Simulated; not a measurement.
Two isomers of C2H8OSSi: A = `CSC(O)[SiH3]`, B = `[SiH3]OCCS`.

Isolated molecules relaxed with PBE0-D4/def2-TZVP; ΔE leaves out vibrations. CCSD(T)/CBS adds triple-zeta CCSD(T) − MP2 to the extrapolated MP2 energy (def2 sets, frozen cores). DFT in def2-TZVPP. B3LYP here is the variant with VWN-RPA as its local correlation; programs differ in this. Each species was taken in one conformer, which may not be the lowest.

A:

Z-matrix (Å, degrees):
```
C
S 1 1.800
H 1 1.091 2 107.0
H 1 1.089 2 110.2 3 -118.5
H 1 1.091 2 111.1 3 118.9
C 2 1.782 1 100.6 3 176.9
Si 6 1.904 2 107.6 1 166.3
O 6 1.423 2 110.0 1 -71.0
H 6 1.100 2 107.4 1 49.1
H 7 1.485 6 110.6 2 -75.3
H 7 1.490 6 106.9 2 166.0
H 7 1.483 6 110.4 2 47.3
H 8 0.963 6 108.2 2 178.8
```

B:

Z-matrix (Å, degrees):
```
Si
O 1 1.645
H 1 1.480 2 106.4
H 1 1.489 2 110.8 3 120.1
H 1 1.490 2 110.7 3 -120.0
C 2 1.412 1 122.6 3 179.7
C 6 1.512 2 108.6 1 179.9
H 6 1.099 2 110.4 1 -59.8
H 6 1.097 2 111.0 1 59.4
S 7 1.806 6 112.6 2 -178.1
H 7 1.092 6 109.7 2 -60.9
H 7 1.091 6 110.7 2 57.6
H 10 1.343 7 96.9 6 -68.3
```

Which isomer does CCSD(T)/CBS put lower? Give the gap. (Estimate.)

Computed: B, by 113.8 kJ/mol.

Give E(B) − E(A) in kJ/mol with r2SCAN-D4, HF/def2-TZVPP, CCSD/def2-TZVPP, B2PLYP, PBE-D4, B3LYP, ωB97M-V. (Best estimate.)

The program gave: r2SCAN-D4 -107.9, HF/def2-TZVPP -145.4, CCSD/def2-TZVPP -123.0, B2PLYP -118.6, PBE-D4 -93.1, B3LYP -117.5, ωB97M-V -111.4. None reverses the order clearly.

Largest T1 diagnostic: 0.012.

The D4 term adds +5.0 kJ/mol with B3LYP and +2.5 kJ/mol with PBE0; it sums over pairs of atoms, weighted by their polarisabilities, and B3LYP, whose exchange is more repulsive, gets the larger term. In def2-TZVPP, CCSD(T) changes the Hartree–Fock value by +27.8 kJ/mol (the triples alone add +5.4 kJ/mol) and MP2 changes it by +28.5 kJ/mol.

Wall times of runs on species here (13 atoms): PBE-D4/def2-TZVPP single point (2 runs), 2.6 to 3.7 s each; PBE0-D4/def2-TZVPP single point (2 runs), 3.2 to 4.9 s each; B97M-V/def2-TZVPP single point, 15 s; wB97M-V/def2-TZVPP single point (2 runs), 12 to 19 s each; PBE0-D4/def2-TZVP vibrational analysis, 4.7 min; CCSD(T)/def2-TZVPP single point (2 runs), 3.7 to 5.9 min each. They ran on 4 threads of Arm Neoverse V2 (where recorded). Some hosts were shared, so the times are rough. The program was a development build.
